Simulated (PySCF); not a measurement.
# Rn³⁺ (radon, charge +3) across methods

[Xe] 4f14 5d10 6s2 6p3, high-spin 4S determinant. Computed with PySCF 2.14 in def2-QZVPPD with the def2 core potential (60 electrons), with scalar relativity through the core potential.

```json
{"method": "PBE", "E (hartree)": "-286.5038", "mean ε 6s α (eV)": "-51.777", "mean ε 6s β (eV)": "-49.456", "mean ε 6p α (eV)": "-35.734", "Σ⟨r²⟩ (bohr²)": "42.17", "⟨S²⟩": "3.751"}
{"method": "r2SCAN0", "E (hartree)": "-286.5605", "mean ε 6s α (eV)": "-54.904", "mean ε 6s β (eV)": "-50.554", "mean ε 6p α (eV)": "-37.593", "Σ⟨r²⟩ (bohr²)": "42.12", "⟨S²⟩": "3.752"}
{"method": "PW91", "E (hartree)": "-286.5983", "mean ε 6s α (eV)": "-51.848", "mean ε 6s β (eV)": "-49.553", "mean ε 6p α (eV)": "-35.798", "Σ⟨r²⟩ (bohr²)": "42.16", "⟨S²⟩": "3.751"}
{"method": "wB97X", "E (hartree)": "-286.5136", "mean ε 6s α (eV)": "-56.871", "mean ε 6s β (eV)": "-53.501", "mean ε 6p α (eV)": "-39.330", "Σ⟨r²⟩ (bohr²)": "42.07", "⟨S²⟩": "3.751"}
{"method": "r2SCAN", "E (hartree)": "-286.6120", "mean ε 6s α (eV)": "-52.699", "mean ε 6s β (eV)": "-49.343", "mean ε 6p α (eV)": "-36.281", "Σ⟨r²⟩ (bohr²)": "42.11", "⟨S²⟩": "3.752"}
{"method": "TPSSh", "E (hartree)": "-286.4059", "mean ε 6s α (eV)": "-52.886", "mean ε 6s β (eV)": "-49.747", "mean ε 6p α (eV)": "-36.392", "Σ⟨r²⟩ (bohr²)": "42.18", "⟨S²⟩": "3.751"}
{"method": "UHF", "E (hartree)": "-285.44481", "mean ε 6s α (eV)": "-60.422", "mean ε 6s β (eV)": "-52.489", "mean ε 6p α (eV)": "-40.718", "Σ⟨r²⟩ (bohr²)": "42.46", "⟨S²⟩": "3.753"}
{"method": "PBE0", "E (hartree)": "-286.4958", "mean ε 6s α (eV)": "-54.240", "mean ε 6s β (eV)": "-50.598", "mean ε 6p α (eV)": "-37.205", "Σ⟨r²⟩ (bohr²)": "42.15", "⟨S²⟩": "3.751"}
```

**Question.** Estimate the same row for LDA.

**Answer.** E (hartree) = -286.1230; mean ε 6s α (eV) = -51.998; mean ε 6s β (eV) = -50.048; mean ε 6p α (eV) = -35.833; Σ⟨r²⟩ (bohr²) = 42.21; ⟨S²⟩ = 3.751.

Energies and moments cover only the electrons outside the core potential. Spin-orbit coupling, which splits the p, d and f shells strongly at this Z, is absent. Spin-orbit coupling is strong in this species (close to jj coupling), so the high-spin LS determinant is a model state, not a physical level.
